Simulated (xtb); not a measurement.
sulfuric acid (H$_{2}$O$_{4}$S), singlet, at a GFN2-xTB geometry, atoms displaced at random by about 0.06 Å a coordinate; GFN2-xTB (xtb).

A correct input:

Here is a job for xtb.
```
$ xtb mol.xyz --gfn 2 --chrg 0 --uhf 0 --ohess --json

# file mol.xyz
7

O     -0.60454285     1.37496927     0.27208080
S     -0.14691657    -0.02923335    -0.01008850
O     -0.64057580    -0.50752788    -1.31125706
O     -0.27020490    -1.00764346     1.18364936
O      1.54965115     0.16625083    -0.20816534
H     -0.85703188     1.75166759    -0.61705065
H      1.85275100    -0.05377205     0.74263968
```

It converges to -20.55186 Eh.

Edit:
```diff
-$ xtb mol.xyz --gfn 2 --chrg 0 --uhf 0 --ohess --json
+$ xtb mol.xyz --gfn 3 --chrg 0 --uhf 0 --ohess --json
```

**Question.** Predict the outcome of the edited job.

**Answer.** --gfn 3 names no method. The program accepts it and gives the same energy as the correct input, -20.55186 Eh, so here the slip does no harm.

Edit:
```diff
-$ xtb mol.xyz --gfn 2 --chrg 0 --uhf 0 --ohess --json
+$ xtb mol.xyz --gfn 2 --chrg 0 --uhf 0 --ohess --solvent --json
```

**Question.** What happens when this is run?

**Answer.** An option is misspelt. The program ignores the option; the run is otherwise unchanged.

Edit:
```diff
-$ xtb mol.xyz --gfn 2 --chrg 0 --uhf 0 --ohess --json
+$ xtb mol.xyz --gfn 2 --chrg 0 --uhf 0 --hess --json
```

**Question.** What does the program do after this edit?

**Answer.** --hess was run on a geometry that wasn't optimised. The run ends without an error, but with the wrong result: -20.51734 Eh against -20.55186 Eh for the correct input (21.66 kcal/mol). Signs: gap 6.37 eV in place of 8.82 eV; gradient norm 0.204 Eh/bohr in place of 0.001 Eh/bohr.
